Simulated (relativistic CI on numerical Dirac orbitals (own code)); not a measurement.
**Radial parameters of Rg60+**

These numbers are calculated, not measured: Dirac-Coulomb-Breit CI, orbitals from a KLI potential per configuration, a model potential for QED, unscaled Slater integrals (own radial code, finite nucleus).

Slater integrals F^k, G^k are unscaled and averaged over j, outside the closed core [Ar] 3d10 4p6 4d10; ζ comes from projecting the Hamiltonian with its Breit term on Σ l·s of the shell.

- 4s2.4f5: F^2(4f,4f) = 465330, F^4(4f,4f) = 305850, F^6(4f,4f) = 224520, ζ(4f) = 95479 cm⁻¹; <r>(4f) = 0.2297, <r^2>(4f) = 0.05977 (bohr units).
- 4s2.4f4.5s: F^2(4f,4f) = 467600, F^4(4f,4f) = 307430, F^6(4f,4f) = 225710, ζ(4f) = 96588, G^3(4f,5s) = 64515 cm⁻¹; <r>(4f) = 0.2288, <r^2>(4f) = 0.05926, <r>(5s) = 0.3973, <r^2>(5s) = 0.1768 (bohr units).
- 4s2.4f3.5s2: F^2(4f,4f) = 470000, F^4(4f,4f) = 309090, F^6(4f,4f) = 226970, ζ(4f) = 97705 cm⁻¹; <r>(4f) = 0.2278, <r^2>(4f) = 0.05873 (bohr units).

Averages of the first 8 configurations, taken without configuration mixing, which lowers the lowest level and can move excited configurations by several eV; other configurations of the list can lie among them:

```tsv
Configuration	Parity	States	Average energy above the lowest level (eV)
4s2.4f5	odd	2002	130.6
4s2.4f4.5s	even	2002	785.5
4s2.4f3.5s2	odd	364	1459.9
4s2.4f4.5p	odd	6006	1109.9
4s.4f6	even	6006	2108.6
4s2.4f3.5s.5p	even	4368	1779.5
4s2.4f3.5p2	odd	5460	2109.5
4s2.4f4.6s	even	2002	1927.4
```

Run time: the calculation behind this took 1.6 s of wall time on one thread (processor not recorded).
